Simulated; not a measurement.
**What each rung costs, and what it gives**

Saddle point of CH7FOSi, singlet (CH₆OSi ([CH3][O][SiH3]) + HF → CH₅FOSi ([CH3][O][SiH2][F]) + H₂; bonds formed: Si1–F8, H2–H7; bonds broken: Si1–H2, H7–F8), PBE0-D4/def2-TZVP structure:

```
11
angstrom
Si 0.6965 0.1629 0.8324
H 1.9532 -0.9848 0.7979
O -0.8768 -0.0684 0.5038
C -1.5479 0.1343 -0.7221
H 1.3124 1.4844 0.5991
H 0.6681 -0.0986 2.2945
H 1.8153 -0.8544 -0.1592
F 1.1877 -0.3377 -1.0289
H -1.1588 -0.5281 -1.4968
H -2.6049 -0.0785 -0.5577
H -1.4449 1.1689 -1.0630
```

Barriers are electronic and count from the start structure reached by relaxing down the imaginary mode.

Program: an electronic-structure code. Basis: as named in each row. Cores are frozen in the correlated methods. B3LYP uses VWN-RPA correlation. Extrapolation: Hartree–Fock as exp(−7.88 √X), correlation as X^−2.97.

Times are rough, for one single point on 4 threads of a shared host (Arm Neoverse V1).

The estimate by CCSD(T) at an estimated basis limit (MP2 extrapolated from triple and quadruple zeta, plus CCSD(T) − MP2 in triple zeta) is 30.77 kcal/mol.

```tsv
method	basis	time (s)	barrier (kcal/mol)	method less estimate
HF	STO-3G	under 1	76.90	46.14
PBE-D4	STO-3G	under 1	20.98	-9.78
SPW92	def2-SVP	under 1	12.08	-18.69
B3LYP-D4	6-31G	under 1	30.39	-0.38
PBE-D4	def2-SVP	under 1	19.36	-11.41
PBE0-D4	def2-SVP	under 1	24.73	-6.04
SPW92	def2-TZVPP	under 1	15.92	-14.85
PBE-D4	def2-TZVPP	2	23.07	-7.70
BLYP-D4	def2-TZVPP	2	26.18	-4.59
B3LYP-D4	def2-TZVPP	2	29.05	-1.72
BHLYP-D4	def2-TZVPP	2	33.42	2.65
PBE0-D4	def2-TZVPP	2	27.30	-3.47
CAM-B3LYP-D4	def2-TZVPP	2	28.80	-1.97
CCSD(T)	def2-SVP	3	32.56	1.79
wB97M-V	def2-SVP	3	24.69	-6.08
r2SCAN-D4	def2-TZVPP	3	24.22	-6.54
r2SCAN0-D4	def2-TZVPP	3	27.71	-3.06
RPA on PBE	def2-TZVPP	4	31.07	0.30
B2PLYP	def2-TZVPP	4	30.01	-0.76
PBE-QIDH	def2-TZVPP	4	29.82	-0.95
wB97X-V	def2-TZVPP	6	28.95	-1.82
wB97M-V	def2-TZVPP	6	27.92	-2.85
B97M-V	def2-TZVPP	6	27.88	-2.89
MP2	def2-QZVPP	16	29.59	-1.18
CCSD(T)	def2-TZVPP	88	31.47	0.70
```

All methods are single points on the PBE0-D4 structures.

The T1 diagnostic stays at or below 0.013.

Labels in which every atom is bracketed show which atoms are joined, not bond orders.
